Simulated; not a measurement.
Ba30+, configuration [Ar] 3d6 4s2 (not the ground configuration).

Calculated with a radial shooting solver on a logarithmic mesh with Libxc functionals: scalar-relativistic Kohn-Sham, PBE, spin-unpolarised, spherical densities, finite nucleus; Fermi nuclear charge, rms radius 4.8378 fm.

Energy parts (eV):
part                      energy
total                 -205515.39
kinetic                217800.31
electron-nucleus      -463843.87
Hartree                 44681.88
exchange-correlation    -4153.71

Orbitals (lengths in bohr, moments of r in powers of bohr; r(max) is where P^2 peaks; r(90%) holds 90 % of the orbital's charge):
orbital,occ.,eigenvalue (eV),<r^4>,r(90%),r(max)
1s,2,-38543.40,2.074e-06,0.0461,0.01643
2s,2,-7149.585,0.0003387,0.169,0.09271
2p,6,-6548.545,0.0002453,0.156,0.07448
3s,2,-2358.097,0.01185,0.409,0.2597
3p,6,-2165.986,0.01180,0.409,0.2524
3d,6,-1907.414,0.008766,0.382,0.2049
4s,2,-1125.459,0.1717,0.791,0.5528
4p,0,-1051.379,0.1873,0.810,0.5611
5s,0,-660.3693,1.299,1.30,0.9747

The highest occupied level is 4s at -1125.5 eV. The density falls to 0.001 e/bohr^3 at r = 1.23 bohr. Summed over all electrons, <r^2> = 1.934 bohr^2, which gives a Langevin (diamagnetic) susceptibility term of -1.53 x 10^-6 cm^3/mol.

Timing: the calculation behind this took 0.09 s of wall time on one thread (processor not recorded).
